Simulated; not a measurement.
# 1,1-elimination

Start structure (Si2H6O2, closed shell), relaxed at PBE0-D4/def2-TZVP:

```json
{"atom": "Si1", "x (Å)": "-0.6374", "y (Å)": "-0.1822", "z (Å)": "-0.1513"}
{"atom": "Si2", "x (Å)": "1.5954", "y (Å)": "0.5026", "z (Å)": "-0.1116"}
{"atom": "H3", "x (Å)": "-1.2007", "y (Å)": "-0.3581", "z (Å)": "-1.5252"}
{"atom": "O4", "x (Å)": "-1.4780", "y (Å)": "1.0023", "z (Å)": "0.6214"}
{"atom": "O5", "x (Å)": "-0.7207", "y (Å)": "-1.6427", "z (Å)": "0.6074"}
{"atom": "H6", "x (Å)": "2.0818", "y (Å)": "0.6123", "z (Å)": "1.2893"}
{"atom": "H7", "x (Å)": "1.7412", "y (Å)": "1.8244", "z (Å)": "-0.7787"}
{"atom": "H8", "x (Å)": "2.4377", "y (Å)": "-0.4869", "z (Å)": "-0.8370"}
{"atom": "H9", "x (Å)": "-2.4350", "y (Å)": "0.9956", "z (Å)": "0.5731"}
{"atom": "H10", "x (Å)": "-1.3842", "y (Å)": "-2.2673", "z (Å)": "0.3127"}
```

The step: Si₂H₆O₂ ([OH][SiH]([OH])[SiH3]) → SiH₂O₂ ([OH][Si][OH]) + SiH₄; bonds formed: Si2–H3; bonds broken: Si1–Si2, Si1–H3. Computed with an electronic-structure code (basis: def2-TZVPP and def2-QZVPP); correlated methods freeze the cores. Extrapolation: Hartree–Fock as exp(−7.88 √X), correlation as X^−2.97. Energies below are by CCSD(T) at an estimated basis limit (MP2 extrapolated from triple and quadruple zeta, plus CCSD(T) − MP2 in triple zeta).

(1) What are the electronic barrier and the energy of the step, from the start structure to the end structure? (To be estimated.)

No T1 diagnostic of these runs exceeds 0.015.

Results:

(1) By the calculation: Barrier 54.04 kcal/mol; step energy 26.13 kcal/mol (uphill); reverse barrier, their difference, 27.91 kcal/mol. Barrier and step energy count from the start structure, the reverse barrier from the end structure.

The saddle point: One imaginary mode of 472i cm⁻¹.
```json
{"pair": "Si2–H3", "start (Å)": "3.25", "saddle (Å)": "1.69", "end (Å)": "1.48"}
{"pair": "Si1–Si2", "start (Å)": "2.34", "saddle (Å)": "2.35", "end (Å)": "3.83"}
{"pair": "Si1–H3", "start (Å)": "1.50", "saddle (Å)": "1.79", "end (Å)": "3.57"}
```

Zero-point energy (harmonic, PBE0-D4): ZPE is 38.60 kcal/mol at the start and 38.06 kcal/mol at the saddle, so the barrier goes from 54.04 to 53.50 kcal/mol.

Losses and insertions of silylenes and their heavier kin drive the gas-phase chemistry of silicon and germanium vapour deposition.

Labels in which every atom is bracketed show which atoms are joined, not bond orders.

For scale, one of the runs: CCSD(T)/def2-TZVPP, 230 basis functions, launched by `dft run in.yaml --threads 4 --pin off --events-out ev --progress --plain --max-ram 9574MiB`. Time: 77 s of wall clock on 4 CPU threads of an Arm Neoverse V1; the host was shared. Peak host memory: 3.8 GiB.
